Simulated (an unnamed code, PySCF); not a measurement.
HF/3-21G against CCSD(T) for [CHF2]+. Each level is taken at its own relaxed geometries (PySCF for HF/3-21G; the unnamed code for the rest; where no basis is named, def2-TZVP; correlated levels with the program's default frozen cores; DFT functionals carry a dispersion term only where D3 is named; B3LYP without a tag has the VWN-RPA local term).

The structure compared is the lowest at CCSD(T) among those that both levels reach and that pass the checks made (modes over 15 cm⁻¹, clear bonding, no singlet with degenerate open orbitals and, where defined, T1 under 0.022 for singlets or 0.03 for open shells and <S²> within 0.1 of the pure value). Its geometry at HF/3-21G:

```xyz
4

F     -1.0587    -0.6136     0.0474
C     -0.0011     0.0573     0.0000
F      1.0809    -0.5736    -0.0445
H     -0.0212     1.1299    -0.0028
```
Charge +1, spin multiplicity 1.

```
quantity                                              HF/3-21G  B3LYP/6-31G*  HF/STO-3G  LDA/6-31G*  r2SCANh  CAM-B3LYP    MP2  CCSD(T)
----------------------------------------------------  --------  ------------  ---------  ----------  -------  ---------  -----  -------
mean C–H bond of the singlet (Å)                         1.073         1.097      1.132       1.111    1.096      1.097  1.094        ?
mean F–C bond of the singlet (Å)                         1.253         1.241      1.281       1.239    1.229      1.228  1.231        ?
highest mode of the singlet (cm⁻¹)                        3391          3198       3461        3080     3153       3142   3196        ?
harmonic zero-point energy of the singlet (kcal/mol)     14.10         13.32      13.85       12.98    13.32      13.31  13.47        ?
```

Task: Estimate the withheld CCSD(T) values from the levels shown.

Result: 
- mean C–H bond of the singlet (Å), CCSD(T): 1.097
- mean F–C bond of the singlet (Å), CCSD(T): 1.232
- highest mode of the singlet (cm⁻¹), CCSD(T): 3158
- harmonic zero-point energy of the singlet (kcal/mol), CCSD(T): 13.33

HF/3-21G − CCSD(T): mean C–H bond of the singlet (Å) -0.024; mean F–C bond of the singlet (Å) +0.021; highest mode of the singlet (cm⁻¹) +233; harmonic zero-point energy of the singlet (kcal/mol) +0.77.

Singlets are restricted at HF/3-21G, MP2, CCSD(T). Singlets are unrestricted at B3LYP/6-31G*, HF/STO-3G, LDA/6-31G*, r2SCANh, CAM-B3LYP. CCSD(T) started from a stationary point reached with r2SCANh/def2-TZVP; MP2 started from a stationary point reached with r2SCANh/def2-TZVP. Only some starts were tried; other isomers or loose complexes may lie lower. Multiplicity 3 is left out (loose pieces at HF/3-21G). Modes are matched by rank, not by symmetry. 

CCSD(T) is a level with limits of its own, so these are differences from it and not errors. Differences are taken before rounding.
Bonds are judged by distance (1.2 times the sum of covalent radii, 1.32 for bridging hydrogen, 1.5 where pieces are held stiffly; atoms across a flat four-ring of two O, N, S or halogen bridges, and doubly bridged s-block atoms, are not joined).
